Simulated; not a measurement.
Db V, configuration [Rn] 5f14 6d1.

Method: scalar-relativistic Kohn-Sham, PBE, spin-polarised, spherical densities, finite nucleus; open shells are filled with parallel spins first (spin-orbit coupling, left out, can overturn this in heavy ions); Fermi nuclear charge, rms radius 5.96 fm (estimated from 0.836 A^(1/3) + 0.57 fm); computed with a radial shooting solver on a logarithmic mesh with Libxc functionals.

Energy parts (eV):
total: -1073360.38
kinetic: 1350959.23
electron-nucleus: -2794356.75
Hartree: 386422.92
exchange-correlation: -16385.78

Orbitals (lengths in bohr, moments of r in powers of bohr; r(90%) holds 90 % of the orbital's charge):
| orbital | occ. | eigenvalue (eV) | r(90%) |
|---|---|---|---|
| 1s down | 1 | -161668.8 | 0.0208 |
| 1s up | 1 | -161668.8 | 0.0208 |
| 2s up | 1 | -31939.23 | 0.0730 |
| 2s down | 1 | -31939.20 | 0.0730 |
| 2p up | 3 | -25042.90 | 0.0743 |
| 2p down | 3 | -25042.87 | 0.0743 |
| 3s up | 1 | -8424.340 | 0.177 |
| 3s down | 1 | -8424.335 | 0.177 |
| 3p up | 3 | -6563.975 | 0.192 |
| 3p down | 3 | -6563.969 | 0.192 |
| 3d up | 5 | -5273.412 | 0.181 |
| 3d down | 5 | -5273.398 | 0.181 |
| 4s up | 1 | -2338.830 | 0.368 |
| 4s down | 1 | -2338.812 | 0.368 |
| 4p up | 3 | -1734.848 | 0.408 |
| 4p down | 3 | -1734.832 | 0.408 |
| 4d up | 5 | -1242.936 | 0.431 |
| 4d down | 5 | -1242.916 | 0.431 |
| 4f up | 7 | -761.9215 | 0.428 |
| 4f down | 7 | -761.9034 | 0.428 |
| 5s up | 1 | -590.6068 | 0.725 |
| 5s down | 1 | -590.5613 | 0.725 |
| 5p up | 3 | -393.9178 | 0.836 |
| 5p down | 3 | -393.8815 | 0.836 |
| 5d up | 5 | -221.1328 | 0.977 |
| 5d down | 5 | -221.0980 | 0.976 |
| 6s up | 1 | -123.6502 | 1.57 |
| 6s down | 1 | -123.3512 | 1.56 |
| 6p up | 3 | -76.2068 | 1.98 |
| 6p down | 3 | -75.6037 | 1.98 |
| 5f up | 7 | -63.3204 | 1.39 |
| 5f down | 7 | -63.1687 | 1.38 |
| 6d up | 1 | -38.5016 | 2.87 |
| 6d down | 0 | -37.6328 | 2.86 |

The highest occupied level is 6d up at -38.502 eV. The spin density at the nucleus is -35.61 e/bohr^3 (1s -0.09, 2s -1.54, 3s 0.61, 4s 0.83, 5s 0.55, 6s -35.96).

The calculation behind this took 0.4 s of wall time on one thread (processor not recorded).
